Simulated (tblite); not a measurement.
Compound: C6H15OP.
Cartesian coordinates in Å at the GFN2-xTB level; atoms count from 1:
```
atom  x, y, z in Å
C1     2.4826    1.0237   -0.6076
C2     2.3024   -0.4878   -0.5746
C3     1.6605   -0.9655    0.7204
P4    -0.0294   -0.3621    1.1007
O5    -0.6090   -1.0512    2.2570
C6    -1.0145   -0.5269   -0.4392
C7    -2.4962   -0.3782   -0.1208
C8    -2.8113    1.0179    0.3934
H9     1.5196    1.5273   -0.5740
H10    3.0749    1.3557    0.2426
H11    2.9931    1.3245   -1.5199
H12    3.2790   -0.9692   -0.6768
H13    1.6919   -0.8012   -1.4238
H14    2.2744   -0.6925    1.5852
H15    1.5646   -2.0574    0.7305
H16    0.1261    1.0087    1.2989
H17   -0.6940    0.2049   -1.1813
H18   -0.8099   -1.5314   -0.8263
H19   -2.7558   -1.1083    0.6490
H20   -3.0894   -0.5953   -1.0130
H21   -2.5259    1.7749   -0.3355
H22   -3.8740    1.1202    0.5995
H23   -2.2647    1.1961    1.3190
```

Level: GFN2-xTB in tblite, geometry and Hessian alike; calculated harmonic values, unscaled, isolated species. The method is semi-empirical: single wavenumbers can be off by several per cent or more. Modes of hydrogen on phosphorus can be 10 to 20 % off. One conformer, not necessarily the lowest.

Harmonic wavenumbers (cm⁻¹): 54.6, 68.4, 105.5, 119.7, 139.9, 185.3, 237.4, 262.3, 288.4, 302.7, 347.9, 419.2, 434.6, 650.1, 683.7, 750.8, 793.3, 833.6, 844.6, 900.7, 941.8, 943.9, 962.7, 1019.9, 1021.6, 1052.3, 1058.3, 1117.1, 1124.1, 1184.8, 1188.4, 1229.3, 1236.1, 1263.2, 1280.2, 1292.6, 1340.9, 1343.6, 1409.4, 1413.0, 1425.9, 1432.8, 1479.3, 1493.4, 1494.8, 1499.4, 1500.5, 1501.9, 2281.6, 2918.0, 2922.5, 2935.5, 2959.6, 2960.2, 2974.0, 2984.1, 2986.1, 3013.3, 3020.3, 3032.3, 3034.8, 3041.0, 3041.6.

A = 2523, B = 995.9, C = 843.9 MHz; mass 134.086 u (most abundant isotopes); point group C1, symmetry number 1.

Task: Zero-point energy?

Result: ½Σν̃ = 43889 cm⁻¹ = 525.03 kJ/mol.

Task: Give the ideal-gas entropy at 298.15 K and 1 bar in the rigid-rotor, harmonic-oscillator model (classical rotation).

Result: Translation 169.95, rotation 123.04, vibration 136.04: S = 429.0 J/(mol K).

Task: And Cp and H(298.15 K) − H(0)?

Result: Cp = 172.69 J/(mol K), of which vibrations give 139.43 (their classical limit is 63 R = 523.8); H(298.15 K) − H(0) = 31.31 kJ/mol without the zero-point energy, 21.40 from vibrations.

Task: How do the functions run with temperature in this model?

Result: 
```csv
T (K),S (J/(mol K)),Cp (J/(mol K)),H − H(0) (kJ/mol),G − H(0) (kJ/mol),ln q(vib)
100,296.4,86.6,5.78,-23.86,1.83
200,369.7,128.5,16.59,-57.35,4.85
300,430.1,173.6,31.63,-97.40,7.78
500,541.0,265.6,75.84,-194.66,13.52
800,688.4,361.4,171.07,-379.67,21.89
1000,773.9,404.2,247.84,-526.06,27.19
```

q(vib) and H(0) count from the zero-point level.

Task: Which modes carry the vibrational entropy at 298.15 K?

Result: 54.6 cm⁻¹: 19.43; 68.4 cm⁻¹: 17.57; 105.5 cm⁻¹: 14.02; 119.7 cm⁻¹: 12.99; 139.9 cm⁻¹: 11.74; 185.3 cm⁻¹: 9.52 J/(mol K); the other 57 give 50.79 together.

Hindered rotation and anharmonicity are outside this model. Other conformers, if any are populated, would add a mixing term that is left out. The structure is chiral; the term R ln 2 for an equal mix with its mirror image is left out.

The GFN2-xTB harmonic vibrations run behind this (23 atoms in its input) took 0.87 s on one thread of AMD EPYC 9R45, with a peak memory of 0.18 GiB. The host was shared with other jobs, which can slow a run.
